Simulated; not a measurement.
Relaxation of a periodic cell of 34 atoms, B$_{16}$CN$_{16}$O (surface hBN monolayer, adsorbate CO), to a largest force component of 0.03 eV/Å in at most 60 steps.

The calculation used DFT LDA, scalar-relativistic, plane waves, PAW. Settings: cutoff 420 eV, k mesh 1x1x1, fermi-dirac smearing 0.05 eV, no spin polarisation.

```xyz
34
Lattice="10.0400 0.0000 0.0000 -5.0200 8.6949 0.0000 0.0000 0.0000 12.0000" Properties=species:S:1:pos:R:3:forces:R:3
B 0.000 0.000 1.000 -0.18 -0.18 0.02
N 1.255 0.725 1.000 0.36 -0.18 0.20
B -1.255 2.174 1.000 0.00 0.13 0.02
N 0.000 2.898 1.000 -0.10 -0.11 0.03
B -2.510 4.347 1.000 -0.10 0.00 -0.01
N -1.255 5.072 1.000 -0.01 0.10 0.00
B -3.765 6.521 1.000 -0.14 -0.22 0.04
N -2.510 7.246 1.000 0.12 0.37 0.14
B 2.510 0.000 1.000 -1.02 -1.11 -0.81
N 3.765 0.725 1.000 0.10 -5.42 -2.94
B 1.255 2.174 1.000 0.27 0.73 -0.20
N 2.510 2.898 1.000 -1.85 1.02 -1.63
B 0.000 4.347 1.000 0.12 0.00 -0.01
N 1.255 5.072 1.000 -0.14 0.22 0.03
B -1.255 6.521 1.000 0.01 -0.23 -0.01
N 0.000 7.246 1.000 -0.12 0.35 0.14
B 5.020 0.000 1.000 0.97 -1.07 -0.76
N 6.275 0.725 1.000 -0.32 -0.17 0.19
B 3.765 2.174 1.000 -0.09 1.79 4.66
N 5.020 2.898 1.000 1.70 0.85 -1.43
B 2.510 4.347 1.000 -0.03 -0.54 -0.12
N 3.765 5.072 1.000 0.03 0.38 0.06
B 1.255 6.521 1.000 0.13 -0.23 0.04
N 2.510 7.246 1.000 -0.02 0.20 -0.02
B 7.530 0.000 1.000 0.15 -0.17 0.02
N 8.785 0.725 1.000 0.01 -0.11 -0.01
B 6.275 2.174 1.000 -0.25 0.67 -0.17
N 7.530 2.898 1.000 0.09 -0.11 0.02
B 5.020 4.347 1.000 -0.01 -0.48 -0.10
N 6.275 5.072 1.000 0.13 0.21 0.03
B 3.765 6.521 1.000 -0.01 -0.26 0.00
N 5.020 7.246 1.000 0.04 0.20 -0.02
C 3.727 1.471 2.490 0.17 6.11 2.40
O 3.727 1.471 3.650 -0.01 -2.71 0.17
```

Where does it end, and by what steps?

It converged. The force dipped under the threshold on the way, but the program's further checks kept it going. Limits of this set-up: coarse k mesh, slab without dipole correction, no dispersion correction for a molecule that may bind weakly, a typed lattice constant that wasn't relaxed here. After 39 steps the energy has fallen by 3.431 eV; O34 moved furthest, 1.40 Å. Parted: N10–C33 (1.67 → 3.04 Å), B19–C33 (1.65 → 2.89 Å).

```
step  energy less start (eV)  largest force component (eV/Å)  accepted
   0                  0.0000                           6.108       yes
   2                 -2.2171                           5.131       yes
   4                 -2.7167                           1.070       yes
   6                 -2.9188                           1.676       yes
   8                 -3.3035                           0.738       yes
  10                 -3.3860                           1.559       yes
  12                 -3.4095                           0.375       yes
  14                 -3.4112                           0.033       yes
  16                 -3.4070                           0.988        no
  18                 -3.4126                           0.191       yes
  20                 -3.4164                           0.196       yes
  22                 -3.4186                           0.113       yes
  24                 -3.4188                           0.353        no
  26                 -3.4187                           0.361        no
  28                 -3.4196                           0.249       yes
  30                 -3.4206                           0.113       yes
  32                 -3.4214                           0.166       yes
  34                 -3.4238                           0.520       yes
  36                 -3.4262                           0.460       yes
  38                 -3.4293                           0.013       yes
  39                 -3.4307                           0.019       yes
```

```xyz
34
Lattice="10.0400 0.0000 0.0000 -5.0200 8.6949 0.0000 0.0000 0.0000 12.0000" Properties=species:S:1:pos:R:3
B -0.052 0.004 0.949
N 1.203 0.729 0.947
B -1.307 2.178 0.948
N -0.052 2.902 0.947
B -2.562 4.351 0.948
N -1.307 5.076 0.946
B -3.817 6.525 0.948
N -2.562 7.250 0.945
B 2.457 0.004 0.942
N 3.713 0.728 0.936
B 1.203 2.178 0.945
N 2.458 2.902 0.939
B -0.052 4.351 0.946
N 1.203 5.076 0.945
B -1.307 6.525 0.944
N -0.052 7.249 0.941
B 4.968 0.003 0.937
N 6.222 0.729 0.944
B 3.711 2.178 0.945
N 4.968 2.902 0.949
B 2.458 4.351 0.946
N 3.713 5.076 0.949
B 1.203 6.525 0.945
N 2.458 7.250 0.947
B 7.478 0.004 0.947
N 8.733 0.729 0.948
B 6.223 2.178 0.946
N 7.478 2.902 0.948
B 4.967 4.352 0.950
N 6.223 5.076 0.949
B 3.713 6.525 0.949
N 4.968 7.250 0.949
C 4.140 1.741 3.769
O 4.986 1.077 4.106
```

Whether the end is a true minimum wasn't checked by a vibrational analysis.

The run took 2.2 min on 2 threads of Arm Neoverse V2 (shared host), peak memory 0.73 GiB.
